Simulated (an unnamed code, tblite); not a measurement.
Cost and result up the ladder for SiHMe2(OSiMe3) (C₅H₁₆OSi₂) (24 atoms). Total charge 0; singlet. Geometry: r2SCAN-D4/def2-SVP.

```tsv
atom	x (Å)	y (Å)	z (Å)
Si1	0.628	1.550	-0.641
H2	2.017	1.077	-0.967
C3	-0.068	2.506	-2.089
H4	0.546	3.391	-2.319
H5	-1.093	2.849	-1.869
H6	-0.111	1.878	-2.993
C7	0.690	2.612	0.902
H8	1.314	3.507	0.746
H9	1.109	2.056	1.757
H10	-0.322	2.949	1.183
O11	-0.351	0.230	-0.376
Si12	-0.333	-1.314	0.271
C13	0.638	-2.438	-0.873
C14	-2.115	-1.870	0.398
C15	0.471	-1.259	1.968
H16	0.658	-3.476	-0.501
H17	1.682	-2.098	-0.973
H18	0.194	-2.451	-1.882
H19	-2.599	-1.862	-0.592
H20	-2.192	-2.893	0.803
H21	-2.692	-1.201	1.057
H22	1.519	-0.918	1.903
H23	-0.066	-0.569	2.640
H24	0.477	-2.253	2.444
```

The unnamed code on 2 threads of AMD EPYC 7R13 on a shared host and a share (18 GiB) of an NVIDIA H100 80GB HBM3; xTB runs through tblite on one thread. Times are rough, summed over both states, and most runs start from the orbitals of an earlier one. PBE0-D4/def2-TZVP serves as the yardstick here, not as an exact answer. The other state is a triplet.

The xTB rows come from tblite. HOMO above LUMO, or a gap near zero within one spin, warns that the state may not be the lowest or that an electron is smeared out.

xTB has no spin-polarisation term.

```csv
level,functions,wall time,vertical triplet (eV),difference from PBE0-D4/def2-TZVP (eV),remarks
GFN2-xTB,58,–,6.39,-0.96,–
GFN1-xTB,74,–,7.43,0.08,–
PBE0-D4/def2-TZVP,356,11 s,7.35,0.00,–
PBE-D4/def2-TZVP (with forces),356,13 s,6.58,-0.77,gap within one spin near zero (triplet)
r2SCAN-D4/def2-TZVP,356,15 s,7.09,-0.26,–
```
